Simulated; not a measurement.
The structure below was handed to an optimiser as a first guess. [Be(Me)2]+ (intended: bonds 2 Be–C, 6 C–H), every atom displaced at random, sigma 0.10 A.

```xyz
9

Be     0.0131    -0.1700     0.1803
C      1.4137     0.2733    -1.1319
H      2.1531    -0.8422    -1.0304
H      1.9062     1.1899    -0.9461
H      0.9899     0.2381    -2.2120
C     -1.2771    -0.1125     1.1397
H     -2.0567    -1.0461     0.8615
H     -2.1879     0.6569     0.9335
H     -0.9543    -0.1875     2.2055
```
Charge +1, spin multiplicity 2.

Level of theory: r2SCAN/def2-TZVP, unrestricted.

After 6 energy evaluations the energy has fallen by 40.4 kcal/mol and the intended bonds are there. Against the start: Newly counted as bonds: C2–H3 (1.34 → 1.09 Å). The end point (D3d): very flat minimum (lowest mode 9i cm⁻¹; its symmetry is not resolved).

Final geometry:
```xyz
9

Be    -0.0010     0.0001    -0.0013
C      1.3661     0.1653    -1.1105
H      1.9575    -0.7305    -0.9084
H      1.8270     1.1044    -0.7961
H      0.8864     0.1912    -2.0914
C     -1.3659    -0.1653     1.1105
H     -1.8158    -1.1140     0.8096
H     -1.9680     0.7204     0.8961
H     -0.8861    -0.1718     2.0917
```

At the end point <S²> = 0.76. Bonds are judged by distance (1.2 times the sum of covalent radii, 1.32 for bridging hydrogen, 1.5 where pieces are held stiffly; atoms across a flat four-ring of two O, N, S or halogen bridges, and doubly bridged s-block atoms, are not joined).
